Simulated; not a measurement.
`FC[SiH2][ZnH]` + HBr → `FC[SiH2]Br` + `[ZnH2]` at 700 K and 1 bar (cleavage of the Si–Zn bond).

Isolated molecules relaxed with PBE0-D4/def2-TZVP; ΔE leaves out vibrations. CBS: MP2 limit from def2 TZ/QZ plus the TZ coupled-cluster correction, frozen cores. For Br outer-core shells are correlated without core-valence functions, which leaves a few kJ/mol of doubt a bond. Scalar relativity is left out up to krypton. One conformer a species, not always the lowest.

| species | CCSD(T)/CBS energy (Eh) | H − E (kJ/mol) | S (J/(mol·K)) |
| --- | --- | --- | --- |
| `FC[SiH2][ZnH]` | -2208.27836 | 210.8 | 456.2 |
| HBr | -2573.91920 | 36.5 | 223.7 |
| `FC[SiH2]Br` | -3002.67960 | 188.6 | 425.6 |
| `[ZnH2]` | -1779.54550 | 57.4 | 237.3 |

H − E and S are ideal-gas, rigid-rotor, harmonic terms from PBE0-D4/def2-TZVP, for one conformer and one mirror image of each species. 1 Eh = 2625.50 kJ/mol, R = 8.31446 J/(mol·K).

Q: By hand: ΔE, ΔH, ΔS and ΔG.

A: ΔE = (-3002.67960) + (-1779.54550) − (-2208.27836) − (-2573.91920) = -0.02754 Eh = -72.3 kJ/mol. Δ(H − E) = 188.6 + 57.4 − 210.8 − 36.5 = -1.3, so ΔH = -73.6 kJ/mol. ΔS = 425.6 + 237.3 − 456.2 − 223.7 = -17.0 J/(mol·K). ΔG = -73.6 − 700 × (-17.0)/1000 = -61.7 kJ/mol.

Q: By hand: the equilibrium constant, and the temperature at which ΔG would vanish if ΔH and ΔS stayed fixed.

A: log₁₀ K = −ΔG/(RT ln 10) = 4.6. ΔG = 0 at ΔH/ΔS = 4329 K, far beyond where these terms or the molecules hold.

ΔH outweighs TΔS. A doubt of 5 kJ/mol in ΔE shifts log₁₀ K by 0.4 here. Other conformers and mirror images would add mixing entropy, several J/(mol·K) or more a flexible species. Modes under 60 cm⁻¹, often nearly free rotors, make the harmonic entropy too high. These are equilibria of isolated gas molecules and say nothing of rates. Largest T1 diagnostic: 0.016 (customary marks: 0.02 for closed shells, 0.045 for open ones).

Wall-clock times of runs on species here (2 to 9 atoms): PBE0-D4/def2-TZVP relaxation (4 runs), 2.5 to 22 s each; PBE0-D4/def2-TZVP vibrational analysis (4 runs), 3.5 to 93 s each. They ran on 2 to 4 threads of various AMD EPYC and Arm Neoverse processors (where recorded). Some hosts were shared, and the program was a development build.
